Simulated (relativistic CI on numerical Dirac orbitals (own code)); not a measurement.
**Inner-shell lines of Tm44+**

Calculated at this level of theory: Dirac-Coulomb-Breit CI, orbitals from a KLI potential per configuration, model QED (radiative potential, 1s self-energy scaled to tabulated hydrogen-like ionisation energies), unscaled Slater integrals (own radial code, finite nucleus).

CI space (outside the closed core 1s2 2s2 3s2 3p6): 2p⁶3d⁷, 2p⁵3d⁸, 2p⁵3d⁷4s. Levels of other configurations are missing.

The table holds the strongest lines. The upper levels have an inner-shell vacancy. Auger decay, open to those above the ionisation limit, is not computed, and radiative decays to configurations outside the model are missing too. Absolute energies can be off by a few tenths of a per cent, so close lines can change order. LS names give the leading component, which can be well under half, for lower levels too. Brackets number the levels in order of energy.

| E (eV) | Upper | Lower | A (s⁻¹) | gA (s⁻¹) |
| --- | --- | --- | --- | --- |
| 7317.3 | 2p⁵3d⁸ ⁴G°9/2 [29] | 2p⁶3d⁷ ²H9/2 [5] | 3.09e+14 | 3.09e+15 |
| 7323.8 | 2p⁵3d⁸ ²G°7/2 [36] | 2p⁶3d⁷ ²G7/2 [10] | 6.84e+14 | 5.47e+15 |
| 7326.7 | 2p⁵3d⁸ ²F°5/2 [43] | 2p⁶3d⁷ ²D3/2 [12] | 4.84e+14 | 2.91e+15 |
| 7328.2 | 2p⁵3d⁸ ²H°11/2 [35] | 2p⁶3d⁷ ²H11/2 [9] | 4.10e+14 | 4.93e+15 |
| 7329.1 | 2p⁵3d⁸ ⁴F°9/2 [23] | 2p⁶3d⁷ ⁴F9/2 [1] | 9.33e+14 | 9.33e+15 |
| 7329.4 | 2p⁵3d⁸ ⁴F°7/2 [30] | 2p⁶3d⁷ ⁴F7/2 [4] | 4.80e+14 | 3.84e+15 |
| 7330.6 | 2p⁵3d⁸ ⁴D°5/2 [34] | 2p⁶3d⁷ ⁴P5/2 [7] | 4.34e+14 | 2.61e+15 |
| 7333.7 | 2p⁵3d⁸ ²P°3/2 [48] | 2p⁶3d⁷ ²D5/2 [18] | 1.12e+15 | 4.47e+15 |
| 7333.7 | 2p⁵3d⁸ ²D°5/2 [47] | 2p⁶3d⁷ ²F7/2 [17] | 8.74e+14 | 5.25e+15 |
| 7333.9 | 2p⁵3d⁸ ²D°5/2 [26] | 2p⁶3d⁷ ²D5/2 [3] | 9.24e+14 | 5.54e+15 |
| 7335.0 | 2p⁵3d⁸ ²G°7/2 [45] | 2p⁶3d⁷ ²H9/2 [15] | 1.06e+15 | 8.49e+15 |
| 7338.0 | 2p⁵3d⁸ ⁴D°3/2 [44] | 2p⁶3d⁷ ⁴F5/2 [13] | 7.15e+14 | 2.86e+15 |
| 7338.7 | 2p⁵3d⁸ ²D°3/2 [41] | 2p⁶3d⁷ ²F5/2 [11] | 7.96e+14 | 3.18e+15 |
| 7339.4 | 2p⁵3d⁸ ²P°3/2 [28] | 2p⁶3d⁷ ²D5/2 [3] | 1.17e+15 | 4.67e+15 |
| 7341.0 | 2p⁵3d⁸ ²G°9/2 [40] | 2p⁶3d⁷ ²H11/2 [9] | 1.33e+15 | 1.33e+16 |
| 7341.2 | 2p⁵3d⁸ ²P°3/2 [27] | 2p⁶3d⁷ ²P3/2 [2] | 6.66e+14 | 2.66e+15 |
| 7342.3 | 2p⁵3d⁸ ⁴S°3/2 [39] | 2p⁶3d⁷ ⁴P5/2 [7] | 1.35e+15 | 5.39e+15 |
| 7346.3 | 2p⁵3d⁸ ²G°7/2 [38] | 2p⁶3d⁷ ²H9/2 [5] | 1.26e+15 | 1.01e+16 |
| 7347.1 | 2p⁵3d⁸ ⁴D°7/2 [25] | 2p⁶3d⁷ ⁴F9/2 [1] | 1.48e+15 | 1.18e+16 |
| 7348.6 | 2p⁵3d⁸ ⁴D°5/2 [37] | 2p⁶3d⁷ ⁴F7/2 [4] | 7.12e+14 | 4.27e+15 |
| 7348.7 | 2p⁵3d⁸ ²F°5/2 [43] | 2p⁶3d⁷ ²G7/2 [10] | 5.54e+14 | 3.32e+15 |
| 8247.2 | 2p⁵3d⁸ ²F°7/2 [60] | 2p⁶3d⁷ ²D5/2 [18] | 5.26e+14 | 4.20e+15 |
| 8248.3 | 2p⁵3d⁸ ²P°3/2 [61] | 2p⁶3d⁷ ²D5/2 [18] | 7.63e+14 | 3.05e+15 |
| 8254.6 | 2p⁵3d⁸ ⁴D°7/2 [49] | 2p⁶3d⁷ ⁴P5/2 [7] | 5.07e+14 | 4.06e+15 |
| 8255.2 | 2p⁵3d⁸ ²G°9/2 [50] | 2p⁶3d⁷ ²H11/2 [9] | 8.77e+14 | 8.77e+15 |
| 8257.1 | 2p⁵3d⁸ ²F°5/2 [52] | 2p⁶3d⁷ ²G7/2 [10] | 7.76e+14 | 4.66e+15 |
| 8259.2 | 2p⁵3d⁸ ⁴D°7/2 [49] | 2p⁶3d⁷ ²H9/2 [5] | 3.63e+14 | 2.90e+15 |
| 8259.3 | 2p⁵3d⁸ ²H°9/2 [58] | 2p⁶3d⁷ ²H9/2 [15] | 5.67e+14 | 5.67e+15 |
| 8262.7 | 2p⁵3d⁸ ²G°9/2 [50] | 2p⁶3d⁷ ²H9/2 [5] | 4.08e+14 | 4.08e+15 |
| 8263.2 | 2p⁵3d⁸ ²D°5/2 [59] | 2p⁶3d⁷ ²F7/2 [17] | 7.88e+14 | 4.73e+15 |
| 8264.1 | 2p⁵3d⁸ ²D°3/2 [63] | 2p⁶3d⁷ ²D3/2 [19] | 1.37e+15 | 5.48e+15 |
| 8265.9 | 2p⁵3d⁸ ⁴D°7/2 [49] | 2p⁶3d⁷ ⁴F7/2 [4] | 4.11e+14 | 3.29e+15 |
| 8270.5 | 2p⁵3d⁸ ²F°7/2 [60] | 2p⁶3d⁷ ²F7/2 [17] | 3.20e+14 | 2.56e+15 |
| 8274.3 | 2p⁵3d⁸ ²F°7/2 [60] | 2p⁶3d⁷ ²H9/2 [15] | 7.76e+14 | 6.21e+15 |
| 8274.7 | 2p⁵3d⁸ ²D°5/2 [59] | 2p⁶3d⁷ ⁴F5/2 [13] | 4.90e+14 | 2.94e+15 |

The run behind this took 0.2 s of wall time on one thread (processor not recorded).
